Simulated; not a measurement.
Q: The mean radii <r> (bohr) of the occupied orbitals of an atom or ion are listed with their occupations. Calculated with a radial shooting solver on a logarithmic mesh with Libxc functionals: scalar-relativistic Kohn-Sham, PBEsol, spin-unpolarised, spherical densities, finite nucleus; Fermi nuclear charge, rms radius of each element as measured or else 0.836 A^(1/3) + 0.57 fm.

| orbital | occ. | <r> |
|---|---|---|
| 1s | 2 | 0.01181 |
| 2s | 2 | 0.04952 |
| 2p | 6 | 0.04751 |
| 3s | 2 | 0.1281 |
| 3p | 6 | 0.1346 |
| 3d | 10 | 0.1231 |
| 4s | 2 | 0.2748 |
| 4p | 6 | 0.3003 |
| 4d | 10 | 0.3102 |
| 4f | 14 | 0.2994 |
| 5s | 2 | 0.5553 |
| 5p | 6 | 0.6303 |
| 5d | 10 | 0.7237 |
| 6s | 2 | 1.192 |
| 6p | 6 | 1.475 |
| 5f | 10 | 0.9805 |
| 6d | 2 | 2.125 |

Name the element and its charge.

A: Z = 101, mendelevium, charge +3: Md3+ in [Rn] 5f10 6d2. The 1s radius gives Z: for a bare nucleus <r> = (2 gamma + 1)/(2Z) with gamma = sqrt(1 - (Z/c)^2), 0.01164 bohr for Z = 101, and screening makes it slightly larger (0.01181 here). The occupations add up to 98, and the charge is Z minus that.

The calculation behind this took 0.35 s (wall time) on one thread (processor not recorded).
